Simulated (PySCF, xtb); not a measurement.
B(Cl)2(NCO) (CBCl₂NO), SMILES ClB(N=C=O)Cl.

GFN2-xTB (xtb 6.7.1) at its own geometry gives an orbital gap of 4.14 eV and a dipole moment of 0.27 D.

Coordinates come from a PBE-D3(BJ)/def2-SVP optimisation. This is a generated structure with no PubChem entry under its InChIKey; it may be hypothetical. One conformer was computed; it need not be the lowest.

Problem. What does PBE/def2-TZVP in PySCF give? (The exact figures need the calculation; the answer reports its results.)

Solution. gap 4.65 eV (levels -7.58 and -2.93 eV), dipole 0.24 D.
